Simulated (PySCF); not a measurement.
PySCF input:

```python
from pyscf import gto, scf, dft

mol = gto.M(
    atom='''
    B    -0.63828070    0.19445736    0.00069969
    N     0.63078365   -0.32099861   -0.00354644
    H    -1.61807449   -0.55359993   -0.02141969
    H    -0.93312821    1.40011256    0.02575142
    H     1.32712062    0.42819083    0.01699493
    ''',
    basis='def2-tzvpd',
    charge=-1,
    spin=0,
    verbose=4,
)

mf = scf.RHF(mol).density_fit(auxbasis='def2-universal-jkfit')
mf.conv_tol = 1e-9
mf.max_cycle = 100
mf.max_memory = 1500
mf.kernel()
if not mf.converged:
    mf = mf.newton()
    mf.kernel(mf.make_rdm1())
mf.analyze()
```

Which total energy does the run end on?

-80.89356 Eh (HF/def2-TZVPD).
